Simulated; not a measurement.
The gradient vanishes at this geometry of S7, here in pieces S4 + S3.

```xyz
7

S      3.1956     0.0000     0.1001
S     -0.9939     1.5531    -0.0823
S     -2.8194     1.0407    -0.0407
S     -2.8194    -1.0407    -0.0407
S     -0.9939    -1.5531    -0.0823
S      2.1706     0.0000     1.7049
S      2.2605     0.0000    -1.5589
```
Charge 0, spin multiplicity 1.

### Question
Minimum or saddle, according to PBE0-D3(BJ)/def2-TZVP, restricted as run?

### Answer
First-order saddle, 50i cm⁻¹ (smaller imaginary values count as noise). Modes (cm⁻¹): 50i, 13i, 2, 23, 36, 42 (the lowest ones). The lowest imaginary mode moves mainly S1, S6, S7. Stepping along it and relaxing lowers the energy by 1.66 kcal/mol: the bonds are kept (pieces S4 + S3) (that point against this one: another conformation or arrangement), and the point group is then C1 (very flat minimum (lowest mode 2 cm⁻¹; its symmetry is not resolved)). The finite-difference Hessian keeps the D3 coordination weights fixed. Another start of this set ends 50.3 kcal/mol lower than the final point (s1ssssss1; Cs). The multiplicity was held at 1; other spin states were not compared, and one may lie lower. At the end point: Distances between the pieces and their soft modes are only loosely converged.
